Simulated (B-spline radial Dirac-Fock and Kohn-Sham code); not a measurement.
# Rn²⁺: non-radiative channels of the 3p1/2 vacancy

System: the Rn²⁺ ion in the configuration [Xe] 4f14 5d10 6s2 6p4, inside a Watson sphere of charge -2 and radius 2.4 Å (a model of the Madelung potential; inside it an electron's potential energy is raised by 12.0 eV).

These are calculated numbers from a B-spline atomic structure program; the model is independent-particle rates on relativistic LDA orbitals of the hole state (multipoles up to L = 3, Coulomb Auger matrix elements, transition energies from Dirac-Fock). Kinetic energies are configuration averages from the vacuum level; the two-hole energies are estimated from single-hole states.

| transition | kinetic energy (eV) | width (meV) | share (%) |
| --- | --- | --- | --- |
| M2-M3N5 | 28.29 | 224 | 1.6 |
| M2-M5N1 | 111.3 | 125 | 0.9 |
| M2-M4N2 | 127.1 | 815 | 5.9 |
| M2-M5N2 | 254.5 | 907 | 6.6 |
| M2-M4N3 | 287.3 | 681 | 5.0 |
| M2-M3N6 | 333.6 | 482 | 3.5 |
| M2-M3N7 | 341.5 | 419 | 3.1 |
| M2-M5N3 | 415.7 | 75.5 | 0.5 |
| M2-M4N4 | 520.7 | 286 | 2.1 |
| M2-M4N5 | 549.2 | 391 | 2.8 |
| M2-M4N6 | 857.4 | 2530 | 18.4 |
| M2-M4N7 | 862.9 | 3950 | 28.7 |
| M2-M4O1 | 886.5 | 181 | 1.3 |
| M2-M4O2 | 941.6 | 144 | 1.0 |
| M2-M4O3 | – | 133 | 1.0 |
| M2-M5N6 | 983.6 | 118 | 0.9 |
| M2-M5N7 | 992.2 | 74.9 | 0.5 |
| M2-M5O2 | 1069.4 | 124 | 0.9 |
| M2-N2N3 | 2354.3 | 141 | 1.0 |
| M2-N2N4 | 2590.6 | 143 | 1.0 |
| M2-N2N5 | 2615.2 | 227 | 1.6 |
| M2-N2N6 | 2922.0 | 91.1 | 0.7 |
| M2-N2N7 | 2927.3 | 151 | 1.1 |
| M2-N6N7 | 3653.3 | 154 | 1.1 |

A dash stands for an energy that rests on an unreliable hole state.

Coster-Kronig rates are the weakest part of this model and often come out 1.5 to 2.5 times too large. The listed channels hold 91 % of the non-radiative rate. Summed by principal shells, of 13.7 eV in all: MMN 81.0 %, MNN 9.0 %, MMO 7.0 %, MNO 2.0 %, MMP 0.7 %.
